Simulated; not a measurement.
Values are calculated unless marked as measured or tabulated.
Sg+, 105 electrons, occupied as [Rn] 5f14 6d3 7s1 7p1 (not the ground configuration). Code: a radial shooting solver on a logarithmic mesh with Libxc functionals. Model: scalar-relativistic Kohn-Sham, PBE, spin-polarised, spherical densities, finite nucleus; open shells are filled with parallel spins first (spin-orbit coupling, left out, can overturn this in heavy ions); Fermi nuclear charge, rms radius 5.97 fm (estimated from 0.836 A^(1/3) + 0.57 fm).

Radial electron density D(r) = 4 pi r^2 rho(r):

| r (bohr) | D(r) (e/bohr) | spin D(r) |
|---|---|---|
| 0.002013 | 95.48 | 0.00286 |
| 0.002362 | 108.4 | 0.00313 |
| 0.002794 | 122.2 | 0.00336 |
| 0.003279 | 134.7 | 0.00347 |
| 0.003848 | 145.8 | 0.00346 |
| 0.004515 | 154.7 | 0.00328 |
| 0.005299 | 160.4 | 0.00291 |
| 0.006218 | 162.3 | 0.00236 |
| 0.007297 | 160.1 | 0.00168 |
| 0.008632 | 154.2 | 0.000958 |
| 0.01013 | 146.8 | 0.000487 |
| 0.01189 | 140.4 | 0.000518 |
| 0.01395 | 138.3 | 0.00137 |
| 0.01637 | 143.7 | 0.00333 |
| 0.01921 | 157.8 | 0.00651 |
| 0.02254 | 178.6 | 0.0108 |
| 0.02667 | 201.5 | 0.0164 |
| 0.0313 | 215.9 | 0.0228 |
| 0.03673 | 216.3 | 0.0311 |
| 0.0431 | 202.5 | 0.0430 |
| 0.05058 | 183.2 | 0.0597 |
| 0.05935 | 172.5 | 0.0792 |
| 0.06965 | 180.2 | 0.0927 |
| 0.08239 | 202.1 | 0.0851 |
| 0.09669 | 215.5 | 0.0488 |
| 0.1135 | 203.6 | -0.000348 |
| 0.1332 | 171.6 | -0.0213 |
| 0.1563 | 145.9 | 0.0211 |
| 0.1834 | 146.3 | 0.106 |
| 0.2152 | 161.6 | 0.154 |
| 0.2545 | 159.6 | 0.104 |
| 0.2987 | 127.6 | 0.0236 |
| 0.3505 | 87.42 | 0.0412 |
| 0.4114 | 65.19 | 0.182 |
| 0.4827 | 62.78 | 0.302 |
| 0.5665 | 63.35 | 0.256 |
| 0.6648 | 55.90 | 0.0903 |
| 0.7864 | 42.57 | 0.0191 |
| 0.9229 | 31.10 | 0.219 |
| 1.083 | 22.61 | 0.677 |
| 1.271 | 15.96 | 1.26 |
| 1.491 | 10.50 | 1.78 |
| 1.75 | 6.455 | 2.09 |
| 2.054 | 3.910 | 2.12 |
| 2.43 | 2.436 | 1.88 |
| 2.851 | 1.619 | 1.48 |
| 3.346 | 1.044 | 1.02 |
| 3.926 | 0.6101 | 0.607 |
| 4.608 | 0.3126 | 0.312 |
| 5.407 | 0.1377 | 0.138 |
| 6.345 | 0.05063 | 0.0506 |
| 7.506 | 0.01365 | 0.0137 |
| 8.809 | 0.002836 | 0.00284 |
| 10.34 | 0.0004024 | 0.000402 |

D(r) has 5 maxima, at r = 0.00617, 0.0342, 0.0982, 0.233, 0.536 bohr, and minima at 0.0136, 0.0603, 0.168, 0.456 bohr, inside which lie 1.80, 10.60, 30.23, 63.06 electrons.

Cost: the run behind this took 0.48 s on one thread (processor not recorded).
